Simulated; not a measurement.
```yaml
crystal:
  periodic: [false, false, false]
  atoms:
    - {symbol: Cr, position_ang: [0.541554, 0.331270, -0.572695]}
    - {symbol: Cr, position_ang: [-1.454431, 0.047807, -1.343371]}
    - {symbol: S, position_ang: [-1.504431, 0.047807, -1.393371]}
    - {symbol: S, position_ang: [0.312008, 1.613117, 1.228037]}
    - {symbol: S, position_ang: [1.192403, -1.660852, 0.165280]}
basis:
  gaussian: {orbitals: 6-31G, final_grid: {core_spheres: 20, valence_spheres: 16, degree: 47}}
hamiltonian: {xc: {name: SPW92}}
scf: {omitted_lower_state_checks: [starts]}
```

```sh
$ dft run in.yaml --threads 4 --pin off --events-out ev --progress --plain --max-ram 4787MiB
```

Shortened log:

```
Functional definition: SPW92
1246 factors; their error is unknown
mean field evaluation 1: about -41394.8903 eV, gradient 2.2e2 eV
mean field evaluation 2: about -40675.8155 eV, gradient 3.1e2 eV
mean field evaluation 4: about -40973.5988 eV, gradient 3.8e2 eV
mean field evaluation 8: about -41474.9650 eV, gradient 7.5e0 eV
mean field evaluation 16: about -41475.5399 eV, gradient 1.2e-5 eV
a density is far from that of the atoms, so the factors are made again for it
1182 factors; integrals over basis functions are off by at most 3.2e-5 eV
mean field -41475.53770045 eV, -1524.1978973624 hartree, gradient 2.3e-5 eV, S^2 0.000000; 0 other end points of the search recorded, 0 dependent functions left out
reference -41475.53773780 eV, -1524.1978987351 hartree; 48, 48 occupied and 49, 49 virtual orbitals, 1182 factors
Total energy: -41475.53773780 eV, -1524.1978987351 hartree
Checks for a lower state left out: starts
```

In this input one atom was put on top of another. The calculation finished and met its thresholds. The result belongs to that input, not to the species as meant.

The 6-31G sets use Cartesian d functions. The restricted singlet is unstable towards broken spin symmetry in Hartree–Fock (as tested in another run); at RKS LDA (SPW92)/6-31G this wasn't settled.

Run time: the calculation behind this (5 atoms in its input) needed 2.7 s on 4 threads of AMD EPYC 7R43. The host was shared, so the time is rough. The program was a development build.
